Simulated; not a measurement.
CH3F3NNb (`C[N]=[Nb]([F])([F])[F]`) at its PBE0-D4/def2-TZVP geometry, where that method's forces vanish. The species carries charge 0 and has multiplicity 1. Nb: def2 effective core potential.

```xyz
9

C    -1.1854    0.3622   -1.0289
N    -0.1412    0.0431   -0.1215
Nb    1.1325   -0.3461    0.9833
F     1.5765   -2.1410    0.6908
F     0.4618   -0.0639    2.7081
F     2.5603    0.7997    0.5924
H    -2.0812    0.6818   -0.4875
H    -1.4440   -0.5087   -1.6392
H    -0.8794    1.1729   -1.6976
```

(1) What forces (eV/Å) does r2SCAN-D4/def2-TZVPP give on these atoms in the Gaussian-basis code of the program? (An estimate is asked.)

Results:

(1) The calculation gave: 
```
C1  -0.096  0.029 -0.084
N2  -0.332  0.102 -0.289
Nb3  0.372 -0.114  0.323
F4   0.034 -0.157 -0.030
F5  -0.065  0.027  0.148
F6   0.121  0.103 -0.039
H7  -0.005  0.001 -0.017
H8  -0.012  0.013 -0.006
H9  -0.017 -0.003 -0.006
```

Wall times of runs on this molecule (9 atoms): PBE0-D4/def2-TZVPP single point, 7 s; PBE0-D4/def2-TZVP vibrational analysis, 5.6 min. They ran on 4 threads of Intel Xeon at 2.5 GHz. The hosts were shared, and the program was a development build.
